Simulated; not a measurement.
`BO[SiH2]B` + `C[NH][GeH3]` → `B[N](C)[GeH3]` + `B[SiH2]O`  (ligand exchange at a B–O bond)

Computed with an electronic-structure code on PBE0-D4/def2-TZVP structures; ΔE is electronic, products minus reactants. CBS: MP2 limit from def2 TZ/QZ plus the TZ coupled-cluster correction, frozen cores. Functionals use def2-TZVPP. B3LYP here is the variant with VWN-RPA as its local correlation; programs differ in this. For Ge outer-core shells are correlated without core-valence functions, which leaves a few kJ/mol of doubt a bond. Scalar relativity is left out up to krypton. Each species was taken in one conformer, which may not be the lowest.

```
        level  ΔE (kJ/mol)
     B3LYP-D4        -13.2
   r2SCANh-D4        -16.1
  HF/def2-SVP          9.8
MP2/CBS(def2)        -19.4
```

What does CCSD(T)/CBS give? (An estimate is asked.)

Computed: -17.1 kJ/mol. The listed levels differ from it by 3.9, 1.0, 26.9, -2.3 kJ/mol.

Largest T1 diagnostic among the species: 0.013.

From BLYP to BHLYP (50 % exact exchange), in def2-TZVPP and without D4, ΔE moves by +4.4 kJ/mol. In def2-TZVPP, CCSD(T) changes the Hartree–Fock value by −23.5 kJ/mol (the triples alone add −3.3 kJ/mol) and MP2 changes it by −25.8 kJ/mol.

CCSD(T)/CBS has its own doubt, a few kJ/mol and more with outer-core shells, so smaller differences from it don't rank the levels.

Wall times of runs on species here (8 to 12 atoms): PBE0-D4/def2-TZVPP single point (4 runs), 2 to 4.4 s each on 2 threads; PBE0-D4/def2-TZVP vibrational analysis (4 runs), 49 s to 2.8 min each on 2 threads, plus one NVIDIA H100 GPU for one of the runs. They ran on AMD EPYC 7R13 or Arm Neoverse V2 (where recorded). Some hosts and some GPUs were shared, and the program was a development build.
